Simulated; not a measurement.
A structure relaxed at r2SCAN-D4/def2-SVP, charge 0, singlet:

| atom | x (Å) | y (Å) | z (Å) |
| --- | --- | --- | --- |
| B1 | 0.6576 | 0.6218 | 0.3397 |
| C2 | 1.8340 | 0.9504 | 1.3336 |
| H3 | 2.3308 | 1.8951 | 1.0489 |
| H4 | 2.5912 | 0.1545 | 1.3910 |
| H5 | 1.4340 | 1.1277 | 2.3486 |
| C6 | -0.5035 | 1.6597 | 0.0436 |
| H7 | -1.5097 | 1.2116 | 0.1159 |
| H8 | -0.4174 | 2.0460 | -0.9897 |
| H9 | -0.4695 | 2.5306 | 0.7156 |
| O10 | 0.7051 | -0.5990 | -0.2677 |
| C11 | -0.2813 | -1.0784 | -1.1709 |
| C12 | -1.2659 | -1.9854 | -0.4598 |
| H13 | -0.8059 | -0.2392 | -1.6612 |
| H14 | 0.2521 | -1.6376 | -1.9582 |
| H15 | -1.9868 | -2.4129 | -1.1742 |
| H16 | -0.7357 | -2.8127 | 0.0364 |
| H17 | -1.8289 | -1.4321 | 0.3084 |

Task: Give its formula, name or SMILES.

Result: BMe2(OEt) (C₄H₁₁BO).

Task: Summarise the bond lengths by kind (pairs closer than 1.2 times the sum of covalent radii, bridged metal pairs left out).

Result: 2 × B–C 1.57 to 1.59 Å; 1 × C–O 1.42 Å; 1 × C–C 1.52 Å; 1 × B–O 1.36 Å; 11 × C–H 1.10 to 1.11 Å.

The r2SCAN-D4/def2-SVP relaxation behind this (17 atoms in its input) took 13 s (wall time) on 4 threads of Arm Neoverse V2. Command: `dft run in.yaml --threads 4 --pin off --events-out ev --progress --plain --max-ram 4787MiB`. The host was shared, so the time is rough. The program was a development build.
